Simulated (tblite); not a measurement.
Compound: C5H12O3Si.
Z-matrix (Å and degrees, GFN2-xTB geometry), rows numbered from 1:
```
C 
O   1  1.3941
Si  2  1.6062  1  127.17
O   3  1.6358  2  113.51  1   -98.30
C   4  1.4051  3  109.65  2  -134.43
C   5  1.5230  4  109.48  3   -94.43
C   5  1.5521  4  106.18  3    29.12
C   7  1.5196  5  115.19  4  -151.19
O   7  1.4072  5  107.27  4   -28.12
H   1  1.0902  2  107.90  3  -166.95
H   1  1.0919  2  110.73  3   -47.17
H   1  1.0919  2  110.58  3    73.33
H   3  1.4575  2  113.23  1    30.38
H   5  1.0960  4  107.43  3   146.73
H   6  1.0863  5  109.82  4    66.19
H   6  1.0856  5  111.08  4  -172.01
H   6  1.0870  5  108.54  4   -52.20
H   7  1.0990  5  107.85  4    86.89
H   8  1.0854  7  110.54  5    64.07
H   8  1.0867  7  110.19  5   -57.39
H   8  1.0867  7  109.02  5  -176.97
```

Level: GFN2-xTB in tblite, geometry and Hessian alike; calculated harmonic values, unscaled, isolated species. Errors from tens to a few hundred cm⁻¹ against measured bands are possible. Modes of hydrogen on silicon can be 10 to 20 % off. One conformer, not necessarily the lowest.

Harmonic wavenumbers (cm⁻¹): 54.4, 71.6, 83.4, 97.0, 157.5, 221.8, 233.3, 261.3, 271.0, 294.0, 357.9, 439.8, 472.4, 508.3, 633.3, 684.9, 756.5, 778.5, 812.1, 836.2, 890.2, 957.3, 990.6, 1023.5, 1044.7, 1122.2, 1131.9, 1134.7, 1135.2, 1143.2, 1164.6, 1186.8, 1264.7, 1300.9, 1317.2, 1329.0, 1389.9, 1394.9, 1414.2, 1467.8, 1477.4, 1480.2, 1487.5, 1494.7, 1505.0, 2319.6, 2875.0, 2916.4, 2953.6, 2965.7, 2991.0, 3038.9, 3042.7, 3046.3, 3049.6, 3053.3, 3062.0.

A = 3065, B = 907.6, C = 773.9 MHz; mass 148.056 u (most abundant isotopes); point group C1, symmetry number 1.

**Question.** Zero-point energy?

**Answer.** ½Σν̃ = 37294 cm⁻¹ = 446.13 kJ/mol.

**Question.** Entropy at 350 K, 1 bar (ideal gas, RRHO, classical rotation)?

**Answer.** Translation 174.52, rotation 124.97, vibration 163.13: S = 462.6 J/(mol K).

**Question.** And Cp and H(350 K) − H(0)?

**Answer.** Cp = 197.23 J/(mol K), of which vibrations give 163.97 (their classical limit is 57 R = 473.9); H(350 K) − H(0) = 41.23 kJ/mol without the zero-point energy, 29.59 from vibrations.

**Question.** Blend soft modes into free rotors: weight 1/[1 + (100 cm⁻¹/ν̃)⁴] for the oscillator and the rest for a rotor with moment μB/(μ + B), μ = h/(8π²ν), B = 10⁻⁴⁴ kg m². What vibrational entropy results?

**Answer.** 149.88 J/(mol K) in place of 163.13, which changes −T·S at 350 K by +4.64 kJ/mol.

**Question.** What must be added to the electronic energy to get the Gibbs energy at 350 K and 1 bar?

**Answer.** ZPE + [H(350 K) − H(0)] − T·S = 446.13 + 41.23 − 161.92 = 325.44 kJ/mol.

Hindered rotation and anharmonicity are outside this model. Other conformers, if any are populated, would add a mixing term that is left out. The structure is chiral; the term R ln 2 for an equal mix with its mirror image is left out.

On one thread, Arm Neoverse V1 (aarch64) (shared host), this took 0.88 s. This covers the Hessian and the dipole derivatives.
